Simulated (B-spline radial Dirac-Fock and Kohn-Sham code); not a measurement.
**Md⁵⁰⁺: scattering cross sections and density moments**

System: mendelevium as Md⁵⁰⁺ in the configuration [Kr] 4d10 4f5.

The run's input, task.json:

```json
{"items": [{
  "Z": 101,
  "q": 50,
  "cfg": [[1, 0, 2], [2, 0, 2], [2, 1, 6], [3, 0, 2], [3, 1, 6], [3, 2, 10], [4, 0, 2], [4, 1, 6], [4, 2, 10], [4, 3, 5]],
  "A": 258,
  "rrms": 5.8921,
  "do": ["scatter"],
  "s": [0.0, 0.05, 0.1, 0.15, 0.2, 0.25, 0.3, 0.35, 0.4, 0.45, 0.5, 0.6, 0.7, 0.8, 0.9, 1.0, 1.1, 1.2, 1.4, 1.6, 1.8, 2.0, 2.5, 3.0, 3.5, 4.0, 5.0, 6.0],
  "pz": [0, 0.1, 0.2, 0.3, 0.4, 0.5, 0.6, 0.8, 1.0, 1.2, 1.4, 1.6, 1.8, 2.0, 2.5, 3.0, 4.0, 5.0, 7.0, 10.0, 15.0, 20.0, 30.0, 40.0, 60.0, 100.0],
  "hv_scatter": [1000, 5000, 8047.8, 10000, 17479.3, 50000, 200000, 500000]
}]}
```

Launch: `python xray_run.py task.json out`

Method: relativistic Hartree-Fock (Dirac-Fock) wave functions, averaged over the configuration. Computed with a radial finite-basis atomic code.

| Quantity | Value |
| --- | --- |
| Sum of ⟨r⟩ | 9.064 bohr |
| Sum of ⟨r²⟩ | 2.389 bohr² |
| Sum of ⟨1/r⟩ | 852.19 per bohr |
| Langevin diamagnetic susceptibility | -1.89 × 10⁻⁶ cm³/mol |
| Lamb shielding (α²/3)Σ⟨1/r⟩ | 15130 ppm |

Coherent scattering is the Thomson cross section weighted by f₀², without anomalous dispersion; incoherent scattering is Klein-Nishina weighted by S. The Lamb formula is the non-relativistic shielding expression. Electron correlation is left out. A dash stands where the photon energy is too low for the impulse approximation behind that column.

```
hν (keV)  coherent (b)  incoherent (b)  incoherent per electron (b)
       1          1726               –                            –
       5          1638               –                            –
  8.0478          1507               –                            –
      10          1407               –                            –
 17.4793          1009               –                            –
      50         305.2           13.73                        0.269
     200         33.79           17.36                        0.340
     500         6.531           13.87                        0.272
```

Incoherent scattering overtakes coherent scattering between 200 and 500 keV.
